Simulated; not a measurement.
The numbers below are computed, except where a source is named.
Pa64+, configuration [Ar] 3d9. Level of theory: non-relativistic Kohn-Sham, LDA (Slater exchange, Perdew-Wang correlation), spin-unpolarised, spherical densities, point nucleus; relativity is left out, which matters for an element this heavy (a radial shooting solver on a logarithmic mesh with Libxc functionals).

Radial electron density D(r) = 4 pi r^2 rho(r):

| r (bohr) | D(r) (e/bohr) |
|---|---|
| 0.0006217 | 2.343 |
| 0.0007903 | 3.671 |
| 0.0009966 | 5.624 |
| 0.001267 | 8.653 |
| 0.001611 | 13.14 |
| 0.002031 | 19.35 |
| 0.002582 | 28.30 |
| 0.003283 | 40.28 |
| 0.004173 | 55.41 |
| 0.005263 | 72.41 |
| 0.00669 | 90.65 |
| 0.008505 | 106.4 |
| 0.01073 | 115.5 |
| 0.01363 | 116.5 |
| 0.01733 | 111.0 |
| 0.02204 | 107.2 |
| 0.02779 | 114.9 |
| 0.03533 | 136.6 |
| 0.04491 | 157.6 |
| 0.05664 | 157.4 |
| 0.072 | 136.1 |
| 0.09153 | 122.0 |
| 0.1164 | 129.6 |
| 0.1467 | 126.2 |
| 0.1865 | 84.03 |
| 0.2371 | 32.25 |
| 0.2991 | 6.640 |
| 0.3802 | 0.5602 |
| 0.4833 | 0.01636 |
| 0.6144 | 0.0001263 |

D(r) has 3 maxima, at r = 0.0124, 0.0502, 0.129 bohr, and minima at 0.0217, 0.0930 bohr, inside which lie 1.94, 11.77 electrons.

The calculation behind this took 0.05 s of wall time on one thread (processor not recorded).
